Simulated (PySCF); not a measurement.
Harmonic spectrum computed at PBE0 in the def2-TZVP basis family (core potentials from Rb on, PySCF, no spin–orbit coupling):

```tsv
ω (cm⁻¹)	IR (km/mol, summed over degenerate members)	degeneracy
77	14.2	2
204	8.2	1
487	40.2	1
```

Which molecule gave it? In each, all ligands are bound to the one heavy central atom.
A. PSI (singlet)
B. GaSI (singlet)
C. TlSI (singlet)
D. InSI (singlet)

D. It has C∞v symmetry with In–I 2.600 Å, In–S 2.190 Å.

Timing: 4 timed runs behind this (inputs of 3 atoms) needed 30 to 49 s of wall time each, on 4 threads (processor not recorded).
